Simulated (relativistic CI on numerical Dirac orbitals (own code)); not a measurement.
## Electric-dipole lines of Ac55+

These numbers are calculated, not measured: Dirac-Coulomb-Breit CI, KLI orbitals optimised for each configuration, model QED (radiative potential, 1s self-energy scaled to tabulated hydrogen-like ionisation energies), unscaled Slater integrals (own radial code, finite nucleus).

Configuration list (outside the closed core [Ar] 3d10): 4s2 4p4, 4s 4p5, 4s2 4p3 4d, 4p6, 4s2 4p3 4f, 4s 4p4 4d, 4s 4p4 4f, 4s2 4p2 4d 4f, 4p5 4d, 4s 4p3 4d2, 4p5 4f, 4s 4p3 4f2, 4p4 4d 4f, 4s2 4p3 5s, 4s2 4p2 4f 5s, 4s2 4p3 5p, 4p5 5s, 4s 4p3 4d 5s, 4s2 4p3 5d, 4s 4p4 5s, 4s2 4p3 5f, 4s 4p4 5p, 4s2 4p3 5g, 4p4 4f 5s, 4s 4p4 5d, 4s 4p4 5f, 4s2 4p3 6s, 4s2 4p2 4d2, 4s2 4p 4d3, 4s2 4p 4d2 4f, 4s 4p2 4d3, 4s 4p2 4d2 4f, 4s2 4p 4d2 5s, 4s2 4p2 4f2, 4s2 4p 4d 4f2, 4s2 4p 4f3, 4s 4p2 4d 4f2, 4s 4p2 4f3, 4s2 4p 4f2 5s, 4s2 4p2 5s2, 4s2 4p 4d 5s2, 4s2 4p 4f 5s2, 4s 4p2 4d 5s2, 4s 4p2 4f 5s2. Double excitations out of closed p, d and f shells are left out; levels of such configurations are missing from the list, as are those of other unlisted configurations, and high levels can miss mixing partners. These lack a partner that the ground configuration has and come out too high: 4s2 4p3 5p, 4s2 4p3 5d, 4s 4p4 5s, 4s2 4p3 5f, 4s 4p4 5p.

```tsv
λ vac (nm)	Lower	Upper	A (s⁻¹)	E lower (eV)	E upper (eV)
2.4878	4s2 4p3 4d 3D°_2 [3]	4s2 4p2 4d2 3D_1 [85]	5.12e+12	207.643	706.020
2.5129	4s2 4p3 4d 3F°_3 [6]	4s2 4p2 4d2 3F_3 [87]	8.78e+12	213.075	706.464
2.5146	4s2 4p3 4d 3F°_3 [6]	4s2 4p2 4d2 3D_2 [86]	5.92e+12	213.075	706.141
2.5192	4s2 4p3 4d 3D°_2 [3]	4s2 4p2 4d2 3F_2 [83]	3.57e+12	207.643	699.798
2.5212	4s2 4p3 4d 3F°_4 [9]	4s2 4p2 4d2 3D_3 [123]	6.76e+12	262.547	754.314
2.5367	4s2 4p2 4d2 1G_4 [25]	4s2 4p 4d3 3H°_4 [330]	6.30e+12	484.572	973.336
2.5403	4s2 4p4 3P_2 [1]	4s2 4p3 4d 3S°_1 [28]	7.36e+12	0.000	488.064
2.5442	4s2 4p3 4d 3F°_4 [9]	4s2 4p2 4d2 3F_4 [119]	6.54e+12	262.547	749.873
2.5513	4s2 4p4 3P_2 [1]	4s2 4p3 4d 3P°_2 [26]	6.41e+12	0.000	485.968
2.5522	4s2 4p3 4d 3F°_4 [9]	4s2 4p2 4d2 3G_5 [117]	5.28e+12	262.547	748.336
2.5539	4s2 4p4 1S_0 [2]	4s2 4p3 4d 3D°_1 [30]	6.32e+12	11.845	497.312
2.5542	4s2 4p3 4d 3D°_2 [10]	4s2 4p2 4d2 1F_3 [122]	5.17e+12	267.833	753.252
2.5618	4s2 4p4 3P_2 [1]	4s2 4p3 4d 3D°_3 [24]	5.49e+12	0.000	483.966
2.5935	4s2 4p4 1D_2 [8]	4s2 4p3 4d 1F°_3 [106]	4.26e+12	258.493	736.556
2.6147	4s2 4p3 4d 3D°_3 [11]	4s2 4p2 4d2 3F_4 [125]	3.10e+12	281.956	756.131
2.9839	4s2 4p2 4d2 3F_2 [15]	4s 4p3 4d2 3G°_3 [198]	3.87e+12	422.006	837.512
3.9406	4s2 4p3 4d 3G°_4 [21]	4s2 4p3 4f 1H_5 [148]	1.94e+12	464.511	779.144
4.3366	4s2 4p4 1D_2 [8]	4s2 4p3 4d 1F°_3 [50]	1.49e+12	258.493	544.398
4.3973	4s2 4p4 3P_2 [1]	4s2 4p3 4d 3D°_3 [11]	1.15e+12	0.000	281.956
4.5434	4s2 4p3 4d 3D°_3 [11]	4s2 4p2 4d2 3F_4 [52]	1.25e+12	281.956	554.843
```

Terms are leading LS components. Brackets give the number of a level in order of energy, since labels repeat. The list gives strong lines, with weight on those to low levels, without lines whose two gauges differ by over a factor of 2.5, among the lowest 400 of 11239 levels, so that lines to higher ones, which can be the strongest, are missing. Levels whose partners in the same complex of configurations lie outside the list can be far off, and so can their lines. Rates are taken at the computed energies, electric ones in the length gauge.

At this charge energies of transitions that change n are usually good to better than 1 %, and those within a shell (Δn = 0) to a few per cent.

LS names give the leading component of a level, which can be under half, so a name can repeat, a term be missing and a line seem to break the LS rules.

The calculation behind this needed 16 s on one thread of Intel Xeon 6975P-C (Granite Rapids). The host was shared with other jobs, which can slow a run.
